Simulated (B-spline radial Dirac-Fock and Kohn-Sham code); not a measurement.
The N5-O23O23 Auger spectrum of Th

System: the Th atom, configuration 1s2 2s2 2p6 3s2 3p6 3d10 4s2 4p6 4d10 4f14 5s2 5p6 5d10 6s2 6p6 6d3 7s1 (an excited configuration).

Level of theory: multi-electron Dirac-Fock with separately optimised hole states, Breit and Lamb-shift corrections added in first order; a B-spline atomic structure program. The two-hole levels come from diagonalising the Coulomb interaction among the jj configurations; intensities are independent-particle Coulomb rates. Kinetic energies are from the vacuum level. No correlation. Open outer shells are spectators and are not coupled to the holes.

| kinetic energy (eV) | J | leading jj holes (weight) | leading LS term (weight) | intensity (%) |
| --- | --- | --- | --- | --- |
| 181.8 | 0 | O2O2 (1.00) | ³P0 (0.62) | 5.0 |
| 229.8 | 2 | O2O3 (1.00) | ¹D2 (0.70) | 72.4 |
| 232.5 | 1 | O2O3 (1.00) | ³P1 (1.00) | 1.7 |
| 273.2 | 0 | O3O3 (1.00) | ¹S0 (0.62) | 0.7 |
| 278.3 | 2 | O3O3 (1.00) | ³P2 (0.70) | 20.3 |

The strongest line, by its leading LS label ¹D2, lies at 229.8 eV. The mean weight of the leading component is 1.00 in jj and 0.73 in LS coupling, so jj labels describe these levels better.

Values without a named source are computed, but for edge energies of neutral atoms, which are taken from tables.
